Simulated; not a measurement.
Abstraction of F: CHBrF2 + C3H7O → CHBrF + C3H7FO

Gas-phase species: CHBrF2 `FC(F)Br`, singlet; C3H7O `[CH2]COC`, doublet; CHBrF `F[CH]Br`, doublet; C3H7FO (2-fluoroethyl methyl ether) `COCCF`, singlet. A radical takes F: the energy is the difference in strength between two C–F bonds in different surroundings.

Shapes, held fixed at every level: PBE0-D4/def2-TZVP. Flexible molecules stand in one conformer, not always the lowest. Programs: an electronic-structure code. The zero-point and thermal change to 298 K, harmonic and unscaled (PBE0-D4/def2-TZVP), is +6.2 kJ/mol.

Question: Estimate ΔH(298 K) of this reaction.

Answer: The highest level, CCSD(T)/def2-TZVPP, gives ΔH(298 K) = +24.2 kJ/mol; the levels span +23.4 to +30.5. The column of differences is taken from that level and isn't an error. No measured value is set beside it here. Open shells run unrestricted. Relativity is left out for Br. Outer-core shells of Br are correlated, in sets that cover them unevenly.

| level | kind | ΔH(298 K) (kJ/mol) | less CCSD(T)/def2-TZVPP |
| --- | --- | --- | --- |
| MP2/def2-SVP | perturbation theory | +27.3 | +3.1 |
| MP2/def2-TZVPP | perturbation theory | +27.7 | +3.5 |
| HF/def2-SVP | Hartree–Fock | +27.7 | +3.5 |
| r2SCAN-D4/def2-TZVPP | meta-GGA | +30.5 | +6.3 |
| r2SCAN0-D4/def2-TZVPP | global hybrid | +29.9 | +5.7 |
| wB97M-V/def2-TZVPP | range-separated hybrid | +25.4 | +1.2 |
| CCSD/def2-SVP | coupled cluster or CI | +23.4 | -0.8 |
| CCSD(T)/def2-TZVPP | coupled cluster or CI | +24.2 | 0.0 |

Timing: 24 timed runs behind this (inputs of 4 to 12 atoms) needed 1.4 s to 6.3 min of wall time each (median 11 s), on 2 to 4 threads of Arm Neoverse V1 (where recorded), plus one NVIDIA H100 GPU for one of the runs. Some hosts and some GPUs were shared, so the times are rough. The program was a development build.
